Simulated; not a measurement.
Values are calculated unless marked as measured or tabulated.
Trend from Hf+ to Rn+: ionisation energy by Delta-SCF between NIST ground configurations, and size. Code: a radial shooting solver on a logarithmic mesh with Libxc functionals. Model: scalar-relativistic Kohn-Sham, PBEsol, spin-polarised, spherical densities, point nucleus; open shells are filled with parallel spins first (spin-orbit coupling, left out, can overturn this in heavy ions).

species       configuration  configuration of the ion  IE (eV)  NIST (eV)       kind  -e(HOMO) (eV)  outermost  <r> outermost (bohr)
Hf+       [Xe] 4f14 5d1 6s2             [Xe] 4f14 5d2   15.011      14.61     theory    11.034 (5d)         6s                  3.13
Ta+       [Xe] 4f14 5d3 6s1             [Xe] 4f14 5d3   15.737       16.2  semi-emp.    11.378 (5d)         6s                  3.00
W+        [Xe] 4f14 5d4 6s1             [Xe] 4f14 5d4   16.538       16.4  semi-emp.    12.780 (5d)         6s                  2.89
Re+       [Xe] 4f14 5d5 6s1             [Xe] 4f14 5d5   17.257       16.6  semi-emp.    13.636 (6s)         6s                  2.79
Os+       [Xe] 4f14 5d6 6s1             [Xe] 4f14 5d6   17.768         17  semi-emp.    12.242 (5d)         6s                  2.72
Ir+       [Xe] 4f14 5d7 6s1             [Xe] 4f14 5d7   18.194       17.0  semi-emp.    13.960 (5d)         6s                  2.65
Pt+           [Xe] 4f14 5d9             [Xe] 4f14 5d8   19.485       18.6       exp.    14.018 (5d)         5d                  1.65
Au+          [Xe] 4f14 5d10             [Xe] 4f14 5d9   21.075      20.20       exp.    15.357 (5d)         5d                  1.57
Hg+      [Xe] 4f14 5d10 6s1            [Xe] 4f14 5d10   19.231     18.757       exp.    15.168 (6s)         6s                  2.49
Tl+                    [Hg]        [Xe] 4f14 5d10 6s1   20.591     20.428       exp.    16.377 (6s)         6s                  2.38
Pb+                [Hg] 6p1                      [Hg]   13.655     15.032       exp.    10.241 (6p)         6p                  2.98
Bi+                [Hg] 6p2                  [Hg] 6p1   15.819     16.703       exp.    12.084 (6p)         6p                  2.77
Po+                [Hg] 6p3                  [Hg] 6p2   17.806         19  semi-emp.    13.804 (6p)         6p                  2.60
At+                [Hg] 6p4                  [Hg] 6p3   17.622      17.88  semi-emp.    13.722 (6p)         6p                  2.48
Rn+                [Hg] 6p5                  [Hg] 6p4   19.846       19.0     theory    15.641 (6p)         6p                  2.35

Reference values: NIST Atomic Spectra Database (exp. = measured, semi-emp. = semi-empirical, theory = theoretical value adopted there). Open shells are spherical and high-spin; term and fine-structure splittings are not resolved. Spin-orbit splitting is averaged out at the scalar-relativistic level.

Timing: 30 timed runs behind this took 0.29 to 0.34 s of wall time each (median 0.32 s), on one thread (processor not recorded).
